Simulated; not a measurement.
Reactions of `[SiH3][S][GeH3]`.

Program: an electronic-structure code. Geometries: PBE0-D4/def2-TZVP. ΔE: electronic, gas phase. CCSD(T)/CBS adds triple-zeta CCSD(T) − MP2 to the extrapolated MP2 energy (def2 sets, frozen cores). Functionals use def2-TZVPP. For As, Br, Ge, Se outer-core shells are correlated without core-valence functions, which leaves a few kJ/mol of doubt a bond. Scalar relativity is left out up to krypton. Each species was taken in one conformer, which may not be the lowest. Close contacts that the SMILES don't draw, and that count in the energies: Br···B 2.32 Å in `BCBr`; Br···B 2.29 Å in `[SiH3]BCBr`.

| reaction | PBE-D4 (kcal/mol) | ωB97X-V (kcal/mol) | CCSD/CBS(def2) (kcal/mol) | CCSD(T)/CBS(def2) (kcal/mol) |
| --- | --- | --- | --- | --- |
| `[SiH3][S][GeH3]` + `O[AsH2]` → `O[AsH][SiH3]` + `[SH][GeH3]` | 7.8 | 9.4 | 9.7 | 9.7 |
| `[SiH3][S][GeH3]` + `BCBr` → `[SiH3]BCBr` + `[SH][GeH3]` | 15.5 | 17.1 | 17.8 | 17.7 |
| `[SiH3][S][GeH3]` + `[GeH3][SeH]` → `[GeH3][Se][GeH3]` + `[SiH3]S` | -2.5 | -2.5 | -3.0 | -2.9 |
| `[SiH3][S][GeH3]` + `N=C1O[SiH2]1` → `[GeH3]/[N]=C1\O[SiH2]1` + `[SiH3]S` | 10.6 | 9.2 | 9.4 | 9.3 |
| `[SiH3][S][GeH3]` + `[SiH3][SiH2][SiH2][SiH2][GeH3]` → `[SiH3][SiH2][SiH2][GeH3]` + `[SiH3][SiH2][S][GeH3]` | 1.6 | 1.8 | 1.7 | 1.8 |
| `[SiH3][S][GeH3]` + `C=C=C(O)Cl` → `C=C=C(Cl)O[SiH3]` + `[SH][GeH3]` | -2.2 | -5.3 | -5.5 | -5.0 |
| `[SiH3][S][GeH3]` + `BSCS` → `SC[S][GeH3]` + `BS[SiH3]` | 5.9 | 5.0 | 4.8 | 4.9 |
| `[SiH3][S][GeH3]` + `BBr` → `[GeH3][Br]` + `BS[SiH3]` | -8.7 | -8.8 | -7.5 | -7.3 |
| `[SiH3][S][GeH3]` + `OBC#CO` → `OC#[C][GeH3]` + `OBS[SiH3]` | 6.2 | 5.2 | 5.4 | 5.0 |
| `[SiH3][S][GeH3]` + `C=C[SiH2]S` → `C=C[SiH2][S][GeH3]` + `[SiH3]S` | -0.1 | -0.2 | 0.0 | -0.3 |

Largest T1 diagnostic: 0.017, for `N=C1O[SiH2]1`.

Wall-clock times of runs on species here (4 to 17 atoms): PBE-D4/def2-TZVPP single point (26 runs), 0.75 to 3.9 s each on 2 to 8 threads, plus one NVIDIA H100 GPU for 2 of the runs; PBE0-D4/def2-TZVP vibrational analysis (23 runs), 18 s to 3.6 min each on 2 to 8 threads, plus one NVIDIA H100 GPU for one of the runs. They ran on various AMD EPYC and Arm Neoverse processors (where recorded). Some hosts and some GPUs were shared with other jobs. The program was a development build.
